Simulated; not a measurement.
CH7FOSi2 can be A, `O[SiH](F)C[SiH3]`, or B, `OC(F)[SiH2][SiH3]`.

Computed with an electronic-structure code on PBE0-D4/def2-TZVP structures; ΔE is electronic, products minus reactants. CBS: MP2 limit from def2 TZ/QZ plus the TZ coupled-cluster correction, frozen cores. Functionals use def2-TZVPP. B3LYP here is the variant with VWN-RPA as its local correlation; programs differ in this. One conformer a species, not always the lowest.

A:

Z-matrix (Å, degrees):
```
Si
F 1 1.601
C 1 1.851 2 107.0
O 1 1.633 2 109.6 3 -123.6
H 1 1.476 2 108.0 3 122.1
Si 3 1.878 1 115.4 2 57.8
H 3 1.096 1 107.9 2 179.4
H 3 1.096 1 109.4 2 -64.5
H 4 0.958 1 119.2 2 67.4
H 6 1.487 3 110.1 1 52.3
H 6 1.485 3 110.4 1 -67.8
H 6 1.487 3 110.3 1 171.9
```

B:

```xyz
12

O     2.542   -0.152    0.387
C     1.291   -0.572    0.001
F     0.844   -1.588    0.854
Si    0.064    0.899    0.101
Si   -2.114    0.095   -0.189
H     3.189   -0.838    0.188
H     1.305   -1.029   -0.999
H     0.233    1.557    1.422
H     0.417    1.857   -0.981
H    -2.192   -0.704   -1.443
H    -3.064    1.236   -0.297
H    -2.515   -0.762    0.956
```

Task: Which is lower in electronic energy at CCSD(T)/CBS, and by how much? (An estimate is asked.)

Result: Computed: A, by 428.0 kJ/mol.

Task: Give E(B) − E(A) in kJ/mol with ωB97M-V, PBE-D4, PBE0-D4, B3LYP, CCSD(T)/def2-TZVPP, CCSD/def2-TZVPP, B2PLYP. (Estimate.)

Result: the program gave: ωB97M-V 419.9, PBE-D4 377.0, PBE0-D4 395.6, B3LYP 404.8, CCSD(T)/def2-TZVPP 420.8, CCSD/def2-TZVPP 424.6, B2PLYP 421.4. None reverses the order clearly.

Largest T1 diagnostic: 0.013.

From PBE to PBE0 (25 % exact exchange), in def2-TZVPP and without D4, E(B) − E(A) moves by +18.9 kJ/mol.

Wall times of runs on species here (12 atoms): PBE-D4/def2-TZVPP single point (2 runs), 2.8 to 4.1 s each; PBE0-D4/def2-TZVPP single point (2 runs), 3.5 to 5.5 s each; wB97M-V/def2-TZVPP single point (2 runs), 13 to 21 s each; PBE0-D4/def2-TZVP relaxation (2 runs), 49 to 72 s each; CCSD(T)/def2-TZVPP single point (2 runs), 3.7 to 4.8 min each. They ran on 4 threads of Arm Neoverse V1. The hosts were shared, so the times are rough. The program was a development build.
